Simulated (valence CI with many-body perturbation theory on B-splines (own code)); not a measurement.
# Energy levels of Cn LXXX

Computed by valence CI with perturbative core correlation (CI+MBPT): five valence electrons over a frozen Dirac-Fock core [Ar] 3d10, a basis of 11 s, 11 p, 10 d, 8 f, 5 g, 2 h functions for each j, with the one-electron correlation potential Σ1 (screened to all orders), the two-electron term Σ2, the three-electron term Σ3, Breit, model QED; selected single and double excitations, second order for the rest, scaled by the run's own slope (own B-spline code, finite nucleus).

No measured spectrum was set against this ion. As an estimate, large intervals hold to a few tenths of a per cent, small ones and those within an open d or f shell to about a per cent. Among the levels kept, up to 2300 cm⁻¹ of a level comes from second order outside the variational space, and about a tenth of that is noise between levels of different J, which matters for small intervals. The start configuration was taken from a lighter ion of the sequence.

Levels 46 to 90 of 175, with energies above the lowest level, (4s^2 4p1/2^2 4p3/2) J=3/2. "Leading %" is the weight of the configuration and term that name the level; weights of strongly mixed levels are sums over their largest components and can fall short. In the jj column 3d3/2^4 stands for four electrons in 3d with j = 3/2.

| No. | Configuration | Term | J | E (× 10³ cm⁻¹) | Leading % | Leading jj | Second component |
| --- | --- | --- | --- | --- | --- | --- | --- |
| 46 | 4s2.4p.4d2 | 2D° | 5/2 | 13842 | 21 | 4s^2 4p1/2 4d3/2 4d5/2 (85 %) | 18 % 4s2.4p.4d2 4F° |
| 47 | 4s2.4p.4d2 | 2H° | 9/2 | 13844 | 43 | 4s^2 4p1/2 4d3/2 4d5/2 (74 %) | 22 % 4s2.4p.4d2 2G° |
| 48 | 4s2.4p.4d2 | 4D° | 3/2 | 13889 | 39 | 4s^2 4p1/2 4d3/2 4d5/2 (94 %) | 18 % 4s2.4p.4d2 2D° |
| 49 | 4s2.4p.4d2 | 4P° | 1/2 | 13913 | 49 | 4s^2 4p1/2 4d3/2 4d5/2 (99 %) | 28 % 4s2.4p.4d2 4D° |
| 50 | 4s2.4p2.4f | 2G° | 7/2 | 14030 | 48 | 4s^2 4p1/2 4p3/2 4f5/2 (84 %) | 34 % 4s2.4p2.4f 4G° |
| 51 | 4s2.4p2.4f | 4G° | 5/2 | 14030 | 40 | 4s^2 4p1/2 4p3/2 4f5/2 (84 %) | 22 % 4s2.4p2.4f 2D° |
| 52 | 4s2.4p2.4f | 2F° | 7/2 | 14048 | 18 | 4s^2 4p1/2 4p3/2 4f5/2 (52 %) | 15 % 4s2.4p.4d2 2F° |
| 53 | 4s2.4p2.4f | 4F° | 3/2 | 14049 | 70 | 4s^2 4p1/2 4p3/2 4f5/2 (96 %) | 13 % 4s2.4p2.4f 2D° |
| 54 | 4s2.4p2.4f | 2F° | 5/2 | 14070 | 37 | 4s^2 4p1/2 4p3/2 4f5/2 (62 %) | 9 % 4s2.4p2.4f 4F° |
| 55 | 4s.4p2.4d2 | 4F | 3/2 | 14104 | 44 | 4s 4p1/2^2 4d3/2^2 (99 %) | 22 % 4s.4p2.4d2 6G |
| 56 | 4s2.4p2.4f | 2D° | 3/2 | 14161 | 41 | 4s^2 4p1/2 4p3/2 4f5/2 (74 %) | 19 % 4s2.4p2.4f 4D° |
| 57 | 4s2.4p2.4f | 2H° | 9/2 | 14177 | 40 | 4s^2 4p1/2 4p3/2 4f5/2 (72 %) | 17 % 4s2.4p2.4f 4G° |
| 58 | 4s.4p2.4d2 | 4F | 5/2 | 14185 | 22 | 4s 4p1/2^2 4d3/2^2 (99 %) | 10 % 4s.4p2.4d2 2F |
| 59 | 4s2.4p2.4f | 2F° | 5/2 | 14205 | 20 | 4s^2 4p1/2 4d3/2 4d5/2 (55 %) | 12 % 4s2.4p.4d2 4F° |
| 60 | 4s2.4p2.4f | 2P° | 1/2 | 14208 | 64 | 4s^2 4p1/2 4p3/2 4f5/2 (99 %) | 34 % 4s2.4p2.4f 4D° |
| 61 | 4s2.4p.4d2 | 2P° | 3/2 | 14219 | 21 | 4s^2 4p1/2 4d3/2 4d5/2 (72 %) | 13 % 4s2.4p.4d2 4S° |
| 62 | 4s2.4p.4d2 | 2F° | 7/2 | 14291 | 20 | 4s^2 4p1/2 4d3/2 4d5/2 (47 %) | 15 % 4s2.4p.4d2 2G° |
| 63 | 4s.4p2.4d2 | 4P | 1/2 | 14293 | 42 | 4s 4p1/2^2 4d3/2^2 (99 %) | 17 % 4s.4p2.4d2 6D |
| 64 | 4s2.4p2.4f | 4F° | 9/2 | 14485 | 45 | 4s^2 4p1/2 4p3/2 4f7/2 (98 %) | 38 % 4s2.4p2.4f 4G° |
| 65 | 4s2.4p2.4f | 2G° | 7/2 | 14505 | 41 | 4s^2 4p1/2 4p3/2 4f7/2 (90 %) | 34 % 4s2.4p2.4f 4D° |
| 66 | 4s2.4p2.4f | 2D° | 5/2 | 14514 | 47 | 4s^2 4p1/2 4p3/2 4f7/2 (98 %) | 32 % 4s2.4p2.4f 4D° |
| 67 | 4s2.4p2.4f | 2H° | 11/2 | 14544 | 65 | 4s^2 4p1/2 4p3/2 4f7/2 (100 %) | 34 % 4s2.4p2.4f 4G° |
| 68 | 4s2.4p2.4f | 2F° | 7/2 | 14547 | 72 | 4s^2 4p1/2 4p3/2 4f7/2 (95 %) | 8 % 4s2.4p2.4f 4D° |
| 69 | 4s2.4p2.4f | 2G° | 9/2 | 14559 | 69 | 4s^2 4p1/2 4p3/2 4f7/2 (94 %) | 11 % 4s2.4p2.4f 4F° |
| 70 | 4s2.4p2.4f | 2F° | 5/2 | 14636 | 49 | 4s^2 4p1/2 4p3/2 4f7/2 (98 %) | 32 % 4s2.4p2.4f 2D° |
| 71 | 4s2.4p2.4f | 2P° | 3/2 | 14652 | 54 | 4s^2 4p1/2 4p3/2 4f7/2 (97 %) | 36 % 4s2.4p2.4f 2D° |
| 72 | 4s2.4p3 | 2P° | 3/2 | 15331 | 50 | 4s^2 4p3/2^3 (99 %) | 28 % 4s2.4p3 2D° |
| 73 | 4s2.4p.4d2 | 4D° | 7/2 | 15394 | 39 | 4s^2 4p1/2 4d5/2^2 (96 %) | 27 % 4s2.4p.4d2 2F° |
| 74 | 4s2.4p.4d2 | 2G° | 9/2 | 15420 | 36 | 4s^2 4p1/2 4d5/2^2 (97 %) | 25 % 4s2.4p.4d2 4G° |
| 75 | 4s2.4p.4d2 | 2P° | 3/2 | 15435 | 29 | 4s^2 4p1/2 4d5/2^2 (97 %) | 24 % 4s2.4p.4d2 2D° |
| 76 | 4s2.4p.4d2 | 2F° | 5/2 | 15451 | 39 | 4s^2 4p1/2 4d5/2^2 (98 %) | 28 % 4s2.4p.4d2 2D° |
| 77 | 4s.4p2.4d2 | 4F | 7/2 | 15529 | 22 | 4s 4p1/2^2 4d3/2 4d5/2 (82 %) | 10 % 4s.4p2.4d2 6F |
| 78 | 4s.4p2.4d2 | 4F | 5/2 | 15553 | 21 | 4s 4p1/2^2 4d3/2 4d5/2 (86 %) | 11 % 4s.4p2.4d2 6G |
| 79 | 4s2.4p.4d2 | 2P° | 1/2 | 15570 | 69 | 4s^2 4p1/2 4d5/2^2 (99 %) | 21 % 4s2.4p.4d2 4D° |
| 80 | 4s.4p2.4d2 | 2G | 9/2 | 15573 | 17 | 4s 4p1/2^2 4d3/2 4d5/2 (68 %) | 10 % 4s.4p2.4d2 4F |
| 81 | 4s.4p2.4d2 | 4P | 3/2 | 15600 | 27 | 4s 4p1/2^2 4d3/2 4d5/2 (94 %) | 20 % 4s.4p2.4d2 6D |
| 82 | 4s.4p2.4d2 | 2G | 7/2 | 15655 | 15 | 4s 4p1/2^2 4d3/2 4d5/2 (77 %) | 14 % 4s.4p2.4d2 4H |
| 83 | 4s.4p2.4d2 | 2F | 5/2 | 15693 | 23 | 4s 4p1/2^2 4d3/2 4d5/2 (88 %) | 10 % 4s.4p2.4d2 4G |
| 84 | 4s.4p3.4f | 4D | 3/2 | 15706 | 11 | 4s 4p1/2^2 4d3/2 4d5/2 (53 %) | 9 % 4s.4p3.4f 4F |
| 85 | 4s.4p3.4f | 4F | 5/2 | 15743 | 19 | 4s 4p1/2^2 4p3/2 4f5/2 (81 %) | 15 % 4s.4p3.4f 6F |
| 86 | 4s.4p3.4f | 4F | 7/2 | 15743 | 17 | 4s 4p1/2^2 4p3/2 4f5/2 (82 %) | 12 % 4s.4p3.4f 2F |
| 87 | 4s.4p3.4f | 4D | 1/2 | 15770 | 59 | 4s 4p1/2^2 4p3/2 4f5/2 (98 %) | 24 % 4s.4p3.4f 6F |
| 88 | 4s.4p2.4d2 | 2P | 1/2 | 15788 | 33 | 4s 4p1/2^2 4d3/2 4d5/2 (98 %) | 20 % 4s.4p2.4d2 4D |
| 89 | 4s.4p3.4f | 4D | 3/2 | 15790 | 20 | 4s 4p1/2^2 4p3/2 4f5/2 (53 %) | 13 % 4s.4p3.4f 6F |
| 90 | 4s.4p3.4f | 4G | 9/2 | 15870 | 17 | 4s 4p1/2^2 4p3/2 4f5/2 (64 %) | 11 % 4s.4p3.4f 2G |

Where two levels of one J and parity lie close, their mixing, g and order are uncertain.

A run of the calculation behind this took 4.4 min of wall time on one thread of Arm Neoverse V2. The host was shared, so the time is rough.
